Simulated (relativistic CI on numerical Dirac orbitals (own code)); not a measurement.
A reference radial Dirac CI calculation of Og³⁹⁺ gave the lowest total energy -53921.18028 Ha in 12 SCF steps, from this input:

```
atom Og  Z=118  charge=39  electrons=79
nucleus A=295  rms_radius_fm=6.1352
hamiltonian dirac-coulomb  breit=on  qed=on  c_scale=1
orbitals kli  potential=per-configuration
slater_scale 1
correlation none
mixing on
grid step=0.0125 r_max=5
scf mixing=0.4 start=green max_iterations=150 tolerance=2e-08 node_fill=0.05
configurations
  [Xe] 4f14 5d10 5f
end
```

One setting was then changed (and the iteration limit cut to 90), and the output read:

```
SCF 1: [Xe] 4f14 5d10 5f
 iter      energy (Ha)   residual   last orbital (Ha)
    1    -52453.487555   1.20e+01    -81.49749
    2    -53827.801236   9.13e+00    -80.10498
      5p3/2 not found; potential halved back
      5p3/2 not found; potential halved back
      5p3/2 not found; potential halved back
      5d3/2 not found; potential halved back
    7    -53998.907139   8.51e+00    -83.46090
      5p3/2 not found; potential halved back
      5p3/2 not found; potential halved back
      5p3/2 not found; potential halved back
      5d5/2 not found; potential halved back
      5s not found; potential halved back
      5d5/2 not found; potential halved back
      5d5/2 not found; potential halved back
   15    -54007.059300   8.48e+00    -83.62466
      5p3/2 not found; potential halved back
      5p3/2 not found; potential halved back
      5p3/2 not found; potential halved back
      5d5/2 not found; potential halved back
      5d3/2 not found; potential halved back
      5d5/2 not found; potential halved back
      5d5/2 not found; potential halved back
      5d5/2 not found; potential halved back
   24    -54011.115576   8.46e+00    -83.70618
      5p3/2 not found; potential halved back
      5p3/2 not found; potential halved back
      5p3/2 not found; potential halved back
      5d5/2 not found; potential halved back
      5d5/2 not found; potential halved back
      5d5/2 not found; potential halved back
      5d5/2 not found; potential halved back
error: SCF of 1s2 2s2 2p6 3s2 3p6 3d10 4s2 4p6 4d10 4f14 5s2 5p6 5d10 5f stopped: an orbital could not be found
end: not converged
```

(1) Which setting was changed?
A. charge
B. SCF mixing
C. end of the grid
D. QED terms

## Answers

(1) C. The end of the grid at 0.4 bohr. This setting is bad on purpose; its numbers may not be properties of the ion.
